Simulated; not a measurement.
The same path of CH₆O₂Sn (10 atoms, charge 0, multiplicity 1) was run twice with different band settings. Lost on the way: Sn1–H2. Made: H2–O3.

Level of theory: RKS B3LYP/def2-SVP.

Relaxed end points:

```xyz
10
Properties=species:S:1:pos:R:3
Sn -0.017 0.060 0.376
H 0.058 0.027 2.104
O 1.844 -0.147 -0.333
H 2.405 -0.695 0.231
C -0.844 1.762 -0.631
H -1.840 1.494 -1.009
H -0.918 2.622 0.049
H -0.179 2.008 -1.470
O -1.117 -1.480 -0.270
H -0.726 -2.342 -0.070
```

```xyz
10
Properties=species:S:1:pos:R:3
Sn -1.113 0.089 0.781
H 1.719 -0.379 1.620
O 1.335 0.093 0.866
H 1.145 -0.609 0.177
C -0.938 1.710 -0.713
H -1.934 1.970 -1.110
H -0.497 2.615 -0.264
H -0.301 1.362 -1.541
O -0.281 -1.314 -0.547
H -0.470 -2.228 -0.292
```

Common settings: spring 5.0 eV/Å²; optimiser quadratic models (default); start path through a guess of the saddle point; force threshold 0.03 eV/Å; iteration limit 60; end points relaxed.

| run | movable images | climbing image |
| --- | --- | --- |
| 1 | 9 | yes |
| 2 | 6 | no |

**Question.** What does each run give, and how far can it be trusted?

**Answer.** Run 1: converged after 24 iterations, highest image 1.822 eV above the first end. Neighbouring images differ by up to 1.6 eV, so the band resolves the path poorly. A vibrational analysis at the climbing image gives one clearly imaginary mode, 1198i cm⁻¹: a first-order saddle point.
Run 2: converged after 15 iterations, highest image 1.270 eV above the first end. The profile has 2 maxima (images 2, 6) with wells between them (image 5): this band takes more than one step, which may be the mechanism or a detour left from its start path. No image climbed, so the highest image needn't sit at the top of the path.
The orbitals stay closed-shell, which can raise the energy where a bond breaks towards radicals; this wasn't checked here.

Wall-clock times: B3LYP/def2-SVP relaxation (2 runs, 10 atoms), 22 to 31 s each; B3LYP/def2-SVP vibrational analysis, 1.9 min; B3LYP/def2-SVP path search (2 runs, 10 atoms), 4.3 to 9.8 min each. They ran on 2 threads of Arm Neoverse V1. Launch command: `dft run input.yaml --threads 2 --pin off --max-ram 3072MiB --backend cpu --events-out ev --progress --plain --runs-dir out`. This isn't a like-for-like benchmark. The hosts were shared with other jobs. The program was a development build.
